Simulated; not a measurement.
Species: Lr4+. Configuration: [Rn] 5f13. All-electron calculation, Dirac Kohn-Sham, B86b exchange with PBE correlation, spin-unpolarised, spherical densities, point nucleus; open shells fill j = l - 1/2 first. Program: a radial shooting solver on a logarithmic mesh with Libxc functionals.

Spin-orbit splittings of the eigenvalues, e(l+1/2) - e(l-1/2), with zeta = 2 splitting/(2l+1) and mean radii in bohr:

shell	occ.	splitting (eV)	zeta (eV)	<r> j=l-1/2	<r> j=l+1/2
2p	6	6847	4565	0.03730	0.04918
3p	6	1624	1083	0.1149	0.1361
3d	10	303.4	121.4	0.1165	0.1225
4p	6	446.8	297.8	0.2619	0.3018
4d	10	77.59	31.04	0.2947	0.3059
4f	14	21.93	6.266	0.2873	0.2926
5p	6	118.7	79.15	0.5497	0.6325
5d	10	17.37	6.949	0.6855	0.7130
5f	13	2.793	0.7979	0.9411	0.9678
6p	6	20.02	13.35	1.271	1.510
6d	0	1.620	0.6480	1.999	2.087

Cost: the calculation behind this took 0.31 s of wall time on one thread (processor not recorded).
